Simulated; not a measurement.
Which is lower?

Two isomers of CH3ClSi2, closed shell, relaxed at PBE0-D4/def2-TZVP (vibrations not checked).

A:

```tsv
atom	x (Å)	y (Å)	z (Å)
Si1	-0.0711	1.0573	-0.1140
Si2	0.8256	-0.8201	0.5820
C3	-0.5983	-0.7251	-0.3364
Cl4	1.9669	-2.2868	1.4085
H5	-1.4281	-1.2058	-0.8372
H6	-0.8266	1.9893	0.7692
H7	0.4666	1.8588	-1.2488
```

B:

```
7
angstrom
C -0.5342 0.6950 -0.2564
Si 0.8628 -0.4158 0.3529
Si 2.9291 -0.0429 -0.0296
Cl 4.5218 -1.1807 0.5832
H -1.2071 0.1441 -0.9160
H -1.1030 1.0971 0.5839
H -0.1064 1.5297 -0.8163
```

Basis: def2-TZVPP; cores frozen in the correlated methods. B3LYP uses VWN-RPA correlation.

Which structure is lower at CCSD(T), and by how much? (An estimate is asked for; the value comes from the calculation.)

By the calculation: A, by 0.238 eV (electronic energy, against the other). By their contacts, A is CH₃ClSi₂ ([Cl][Si]1[CH][SiH2]1) and B is CH₃ClSi₂ ([CH3][Si][Si][Cl]).

All methods give the same order:

| method | E(B) − E(A) (eV) |
| --- | --- |
| PBE-D4 | 0.147 |
| r2SCAN-D4 | 0.358 |
| PBE0-D4 | 0.352 |
| B3LYP-D4 | 0.247 |
| wB97M-V | 0.503 |
| HF | 0.761 |
| MP2 | 0.429 |
| CCSD | 0.343 |
| CCSD(T) | 0.238 |

The T1 diagnostic stays at or below 0.020. The restricted Hartree–Fock reference is unstable towards an unrestricted one at one or more of these structures. A large double-excitation amplitude points to some diradical character; no triplet was computed.

Labels in which every atom is bracketed show which atoms are joined, not bond orders.

Timing: 12 timed runs behind this (inputs of 7 atoms) took 2 to 57 s of wall time each (median 3.9 s), on 2 threads of AMD EPYC 7B13 or Arm Neoverse V2. For example: PBE-D4/def2-TZVPP (2 runs), 2 to 2.6 s each; PBE0-D4/def2-TZVPP (2 runs), 2.9 to 4.3 s each; r2SCAN-D4/def2-TZVPP (2 runs), 3.6 to 6.5 s each; CCSD(T)/def2-TZVPP (2 runs), 44 to 57 s each. The times give a sense of scale, and aren't a controlled comparison. The hosts were shared with other jobs. The program was a development build.
